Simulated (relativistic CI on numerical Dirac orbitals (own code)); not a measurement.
**Energy levels of Mt XLI**

Method of calculation: Dirac-Coulomb-Breit CI, orbitals from a KLI potential per configuration, model QED, unscaled Slater integrals (own radial code, finite nucleus).

CI space (outside the closed core [Kr] 4d10 4f14): 5s²5p⁶5d, 5s²5p⁶5f, 5s²5p⁵5d², 5s²5p⁶5g, 5s²5p⁵5d5f, 5s²5p⁶6s, 5s5p⁶5d², 5s²5p⁵5d5g, 5s²5p⁶6p, 5s5p⁶5d5f, 5s²5p⁶6d, 5s²5p⁵5d6s, 5s5p⁶5d5g, 5s²5p⁶6f, 5s²5p⁵5d6p, 5s²5p⁶7s, 5s²5p⁶6g, 5s²5p⁶7p, 5s5p⁶5f6s, 5p⁶5d³, 5p⁵5d⁴, 5p⁵5d³5f, 5p⁶5d5f², 5p⁶5f³, 5p⁵5d²5f², 5p⁶5f²5g, 5p⁵5d5f³, 5p⁶5f²6s, 5s5p⁶5f², 5s5p⁵5f³. Double excitations out of closed p, d and f shells are left out; levels of such configurations are missing from the list, as are those of other unlisted configurations, and high levels can miss mixing partners. These lack a partner that the ground configuration has and come out too high: 5s²5p⁵5d5g, 5s²5p⁵5d6s, 5s²5p⁵5d6p, 5s²5p⁶6p, 5s²5p⁶6d.

The lowest level is 5s²5p⁶5d ²D3/2, with 100 % of that term; Hund's rules for 5s²5p⁶5d give ²D with J = 3/2, in agreement.

```tsv
No.	Configuration	Term	J	E (eV)	%	Next component (%)	Landé g	jj configuration (%)
1	5s²5p⁶5d	²D	3/2	0.000	100		0.795	5d3/2 (100)
2	5s²5p⁶5d	²D	5/2	35.390	100		1.196	5d5/2 (100)
3	5s²5p⁵5d²	⁴D°	3/2	153.679	37	26 ⁴F°	0.963	5p3/2^3 5d3/2^2 (99)
4	5s²5p⁵5d²	⁴D°	1/2	155.031	81	17 ²P°	0.157	5p3/2^3 5d3/2^2 (95)
5	5s²5p⁵5d²	⁴F°	5/2	156.911	34	24 ²D°	1.013	5p3/2^3 5d3/2^2 (98)
6	5s²5p⁵5d²	²G°	7/2	158.047	34	29 ⁴G°	1.023	5p3/2^3 5d3/2^2 (100)
7	5s²5p⁵5d²	²P°	3/2	164.851	33	21 ⁴P°	1.329	5p3/2^3 5d3/2^2 (98)
8	5s²5p⁵5d²	⁴D°	5/2	186.502	47	23 ⁴P°	1.293	5p3/2^3 5d3/2 5d5/2 (99)
9	5s²5p⁵5d²	⁴G°	9/2	189.213	69	19 ²G°	1.173	5p3/2^3 5d3/2 5d5/2 (100)
10	5s²5p⁵5d²	⁴F°	7/2	189.881	41	35 ⁴D°	1.257	5p3/2^3 5d3/2 5d5/2 (98)
11	5s²5p⁵5d²	⁴D°	3/2	191.679	45	34 ²D°	1.098	5p3/2^3 5d3/2 5d5/2 (97)
12	5s²5p⁵5d²	⁴P°	5/2	191.934	36	36 ²F°	1.199	5p3/2^3 5d3/2 5d5/2 (99)
13	5s²5p⁵5d²	²H°	11/2	192.920	72	28 ⁴G°	1.138	5p3/2^3 5d3/2 5d5/2 (99)
14	5s²5p⁵5d²	²G°	7/2	193.594	45	31 ²F°	1.068	5p3/2^3 5d3/2 5d5/2 (99)
15	5s²5p⁵5d²	²S°	1/2	195.258	34	30 ⁴P°	1.628	5p3/2^3 5d3/2 5d5/2 (99)
16	5s²5p⁵5d²	²F°	7/2	197.434	32	30 ²G°	1.140	5p3/2^3 5d3/2 5d5/2 (99)
17	5s²5p⁵5d²	⁴D°	5/2	197.830	45	41 ²D°	1.240	5p3/2^3 5d3/2 5d5/2 (99)
18	5s²5p⁵5d²	⁴S°	3/2	198.889	36	30 ²D°	1.450	5p3/2^3 5d3/2 5d5/2 (99)
19	5s²5p⁵5d²	²G°	9/2	199.716	64	20 ²H°	1.101	5p3/2^3 5d3/2 5d5/2 (99)
20	5s²5p⁵5d²	²F°	5/2	206.776	68	19 5s²5p⁶5f ²F°	0.873	5p3/2^3 5d3/2 5d5/2 (77)
21	5s²5p⁵5d²	²D°	3/2	211.468	45	26 ⁴F°	0.866	5p3/2^3 5d3/2 5d5/2 (97)
22	5s²5p⁵5d²	²P°	1/2	216.521	75	19 ⁴D°	0.650	5p3/2^3 5d3/2 5d5/2 (93)
23	5s²5p⁵5d²	⁴G°	11/2	224.373	72	28 ²H°	1.217	5p3/2^3 5d5/2^2 (99)
24	5s²5p⁵5d²	²D°	5/2	226.674	53	19 ⁴P°	1.212	5p3/2^3 5d5/2^2 (100)
25	5s²5p⁵5d²	²F°	7/2	226.868	44	34 ⁴D°	1.221	5p3/2^3 5d5/2^2 (86)
26	5s²5p⁵5d²	⁴F°	9/2	228.494	49	43 ²G°	1.201	5p3/2^3 5d5/2^2 (99)
27	5s²5p⁵5d²	²P°	1/2	231.846	58	28 ²S°	1.120	5p3/2^3 5d5/2^2 (99)
28	5s²5p⁵5d²	²F°	7/2	236.194	40	28 ⁴D°	1.188	5p3/2^3 5d5/2^2 (82)
29	5s²5p⁵5d²	²P°	3/2	239.878	57	22 ²D°	1.283	5p3/2^3 5d5/2^2 (99)
30	5s²5p⁶5f	²F°	5/2	244.441	67	16 5s²5p⁵5d² ²D°	0.924	5f5/2 (67)
31	5s²5p⁵5d²	²P°	3/2	249.614	54	17 ²D°	1.294	5p3/2^3 5d5/2^2 (96)
32	5s²5p⁵5d²	²D°	5/2	252.840	45	16 ²F°	1.109	5p3/2^3 5d5/2^2 (83)
33	5s²5p⁶5f	²F°	7/2	254.851	68	13 5s²5p⁵5d² ²F°	1.131	5f7/2 (68)
34	5s²5p⁶6s	²S	1/2	312.074	100		1.998	6s (100)
35	5s²5p⁶6p	²P°	1/2	365.210	98	1 5s²5p⁵5d² ²P°	0.662	6p1/2 (98)
36	5s²5p⁵5d²	⁴G°	5/2	370.381	48	40 ²F°	0.756	5p1/2 5p3/2^4 5d3/2^2 (99)
37	5s²5p⁵5d5f	⁴G	5/2	380.653	87	10 ²F	0.612	5p3/2^3 5d3/2 5f5/2 (98)
38	5s²5p⁵5d²	²P°	1/2	385.115	52	33 ⁴D°	0.650	5p1/2 5p3/2^4 5d3/2^2 (97)
39	5s²5p⁵5d5f	⁴G	7/2	386.848	46	31 ⁴H	0.892	5p3/2^3 5d3/2 5f5/2 (90)
40	5s²5p⁵5d5f	²I	11/2	387.436	46	34 ⁴I	0.971	5p3/2^3 5d3/2 5f5/2 (100)
41	5s²5p⁵5d²	²D°	3/2	388.558	54	26 ⁴F°	0.794	5p1/2 5p3/2^4 5d3/2^2 (98)
42	5s²5p⁵5d5f	⁴F	3/2	389.559	35	25 ²D	0.847	5p3/2^3 5d3/2 5f5/2 (97)
43	5s²5p⁵5d5f	⁴H	9/2	390.056	33	28 ²H	0.923	5p3/2^3 5d3/2 5f5/2 (99)
44	5s²5p⁵5d5f	⁴D	1/2	390.346	67	29 ²P	0.270	5p3/2^3 5d3/2 5f5/2 (97)
45	5s²5p⁵5d5f	²D	5/2	390.735	29	29 ⁴F	1.035	5p3/2^3 5d3/2 5f5/2 (93)
46	5s²5p⁵5d5f	²F	7/2	393.202	31	26 ²G	1.036	5p3/2^3 5d3/2 5f5/2 (98)
47	5s²5p⁵5d5f	⁴F	3/2	394.886	67	18 ⁴D	0.613	5p3/2^3 5d3/2 5f5/2 (85)
48	5s²5p⁵5d5f	⁴F	5/2	396.158	40	20 ⁴G	0.968	5p3/2^3 5d3/2 5f5/2 (83)
49	5s²5p⁵5d5f	⁴D	7/2	398.217	26	23 ⁴F	1.165	5p3/2^3 5d3/2 5f7/2 (91)
50	5s²5p⁵5d5f	⁴P	1/2	398.802	52	25 ²S	1.995	5p3/2^3 5d3/2 5f5/2 (83)
51	5s²5p⁵5d5f	⁴G	9/2	399.693	36	22 ⁴H	1.095	5p3/2^3 5d3/2 5f7/2 (51)
52	5s²5p⁵5d5f	²H	11/2	400.726	39	32 ⁴G	1.144	5p3/2^3 5d3/2 5f7/2 (96)
53	5s²5p⁵5d5f	²G	7/2	401.219	37	25 ⁴G	0.939	5p3/2^3 5d3/2 5f5/2 (81)
54	5s²5p⁵5d5f	⁴I	13/2	401.488	58	32 ²I	1.106	5p3/2^3 5d3/2 5f7/2 (87)
55	5s²5p⁵5d5f	²G	9/2	401.889	28	25 ²H	1.089	5p3/2^3 5d3/2 5f5/2 (50)
56	5s²5p⁵5d²	⁴G°	7/2	402.846	49	23 ²G°	1.016	5p1/2 5p3/2^4 5d3/2 5d5/2 (100)
57	5s²5p⁵5d5f	²D	5/2	403.356	27	24 ⁴D	1.153	5p3/2^3 5d3/2 5f7/2 (56)
58	5s²5p⁵5d5f	⁴D	7/2	403.387	36	21 ²F	1.211	5p3/2^3 5d3/2 5f7/2 (85)
59	5s²5p⁵5d²	²D°	5/2	403.568	26	22 ⁴F°	1.061	5p1/2 5p3/2^4 5d3/2 5d5/2 (99)
60	5s²5p⁵5d5f	⁴D	3/2	403.773	26	26 ²P	1.266	5p3/2^3 5d3/2 5f5/2 (83)
61	5s²5p⁵5d5f	²H	9/2	403.984	39	25 ²G	1.036	5p3/2^3 5d3/2 5f7/2 (90)
62	5s²5p⁵5d5f	²F	5/2	404.643	34	23 ²D	1.065	5p3/2^3 5d3/2 5f5/2 (67)
63	5s²5p⁵5d²	⁴D°	3/2	405.122	42	26 ²D°	1.157	5p1/2 5p3/2^4 5d3/2 5d5/2 (99)
64	5s²5p⁵5d²	⁴P°	1/2	405.688	48	28 ⁴D°	1.765	5p1/2 5p3/2^4 5d3/2 5d5/2 (100)
65	5s²5p⁵5d5f	⁴G	9/2	406.511	32	32 ²G	1.144	5p3/2^3 5d3/2 5f7/2 (91)
66	5s²5p⁵5d²	²H°	9/2	407.538	53	32 ²G°	1.017	5p1/2 5p3/2^4 5d3/2 5d5/2 (99)
67	5s²5p⁵5d5f	⁴H	11/2	407.687	43	24 ²I	1.072	5p3/2^3 5d3/2 5f7/2 (88)
68	5s²5p⁵5d5f	²P	3/2	407.916	29	24 ²D	1.298	5p3/2^3 5d3/2 5f7/2 (95)
69	5s²5p⁵5d5f	⁴D	7/2	408.679	28	25 ²G	1.160	5p3/2^3 5d3/2 5f7/2 (94)
70	5s²5p⁵5d5f	²F	5/2	409.955	56	17 ²D	0.937	5p3/2^3 5d3/2 5f7/2 (87)
```

Energies count from the lowest computed level; ° marks odd parity. Filled j subshells are mostly left out of the jj labels.

The mean weight of the leading LS term, summed over parents, in these 70 levels is 49 %, and that of the leading jj configuration (from the same eigenvectors) 92 %, so jj coupling describes them better and the LS labels are nominal.

At this charge energies of transitions that change n are usually good to better than 1 %, and those within a shell (Δn = 0) to a few per cent.

LS names give the leading component of a level, which can be under half, so a name can repeat, a term be missing and a line seem to break the LS rules.

Timing: the calculation behind this took 14 s on one thread of Arm Neoverse V1. The host was shared with other jobs.
